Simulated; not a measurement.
Kinetic energies: the exact non-interacting value of the Kohn-Sham orbitals and orbital-free approximations, in hartree. Species: Be [He] 2s2; Mg11+ 1s1; Ba28+ [Ar] 3d10; Mc [Rn] 5f14 6d10 7s2 7p3. Calculated with a radial shooting solver on a logarithmic mesh with Libxc functionals: non-relativistic Kohn-Sham, exchange-only B88, spin-polarised, spherical densities, point nucleus. Every spin shell is full or empty, so the densities are truly spherical. Functionals are evaluated on that one density, not self-consistently.

| functional | Be | Mg11+ | Ba28+ | Mc |
|---|---|---|---|---|
| exact | 14.5664 | 71.9677 | 7490.45 | 43584.2 |
| Thomas-Fermi | 13.077 | 66.012 | 7102.3 | 41796 |
| TF + vW/9 | 14.591 | 74.008 | 7456.0 | 43313 |
| LC94 | 14.585 | 73.639 | 7509.7 | 43600 |
| APBEK | 14.586 | 73.525 | 7513.1 | 43604 |
| revAPBEK | 14.707 | 74.168 | 7527.4 | 43654 |
| Perdew 92 | 14.594 | 74.024 | 7456.7 | 43316 |
| Thakkar | 14.621 | 73.778 | 7462.3 | 43203 |
| Pearson | 13.960 | 70.344 | 7430.1 | 43262 |
| DePristo-Kress | 14.370 | 74.146 | 7498.6 | 43494 |
| Ernzerhof | 14.897 | 76.855 | 7482.9 | 43388 |

Time and hardware: 4 timed runs behind this took 0.07 to 0.67 s of wall time each, on one thread (processor not recorded).
